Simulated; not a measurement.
Reactions of BH$_{5}$O$_{3}$Si, SMILES `OB(O)O[SiH3]`.

Gas-phase electronic energies from the program, PBE0-D4/def2-TZVP geometries. CCSD(T)/CBS adds triple-zeta CCSD(T) − MP2 to the extrapolated MP2 energy (def2 sets, frozen cores). This one scheme is used for every species. DFT in def2-TZVPP. B3LYP here is the variant with VWN-RPA as its local correlation; programs differ in this. def2 core potentials past Kr. For Br, Te outer-core shells are correlated without core-valence functions, which leaves a few kJ/mol of doubt a bond. Scalar relativity is left out up to krypton. Each species was taken in one conformer, which may not be the lowest.

| reaction | PBE-D4 (kJ/mol) | B3LYP-D4 (kJ/mol) | ωB97X-V (kJ/mol) |
| --- | --- | --- | --- |
| `OB(O)O[SiH3]` + `[OH][Al]([F])[O][SiH3]` → `OB(F)O[SiH3]` + `[OH][Al]([OH])[O][SiH3]` | 29 | 29 | 29 |
| `OB(O)O[SiH3]` + `CB(O)S` → `CB(S)O[SiH3]` + `OB(O)O` | 3 | 2 | 5 |
| `OB(O)O[SiH3]` + CH₃OH → `OCB(O)O` + `O[SiH3]` | 105 | 118 | 113 |
| `OB(O)O[SiH3]` + `NC(N)=C[SiH3]` → `OB([SiH3])O[SiH3]` + `NC(N)=CO` | 240 | 255 | 253 |
| `OB(O)O[SiH3]` + `N=C[SiH3]` → `N=C([SiH3])[SiH3]` + `OB(O)O` | 80 | 98 | 99 |
| `OB(O)O[SiH3]` + `[F][Al]([F])[SH]` → `OB(F)O[SiH3]` + `[OH][Al]([F])[SH]` | 30 | 29 | 30 |
| `OB(O)O[SiH3]` + `S=C[SiH2]Br` → `OB(Br)O[SiH3]` + `O[SiH2]C=S` | 41 | 43 | 43 |
| `OB(O)O[SiH3]` + `O=Cc1ccc[nH]1` → `OB(O)c1ccc[nH]1` + `O=CO[SiH3]` | 83 | 93 | 84 |
| `OB(O)O[SiH3]` + `[F][AlH][CH](F)[SiH3]` → `O[B](O[SiH3])[AlH][F]` + `OC(F)[SiH3]` | 191 | 206 | 202 |
| `OB(O)O[SiH3]` + `C[SiH2][TeH]` → `C[SiH2][Te]B(O)O` + `O[SiH3]` | 79 | 94 | 92 |

Question: Give the CCSD(T)/CBS values in the same order. (Best estimate.)

Answer: the program gave: 32, 4, 114, 260, 99, 32, 43, 90, 211, 86 kJ/mol.

Largest T1 diagnostic: 0.016, for `O=CO[SiH3]`.

Wall times of runs on species here (5 to 14 atoms): PBE-D4/def2-TZVPP single point (28 runs), 0.9 to 5.5 s each on 2 to 4 threads, plus one NVIDIA H100 GPU for 3 of the runs; PBE0-D4/def2-TZVP vibrational analysis (19 runs), 22 s to 4.2 min each on 2 to 4 threads, plus one NVIDIA H100 GPU for 2 of the runs. They ran on various AMD EPYC, Arm Neoverse and Intel Xeon processors (where recorded). Some hosts and some GPUs were shared, and the program was a development build.
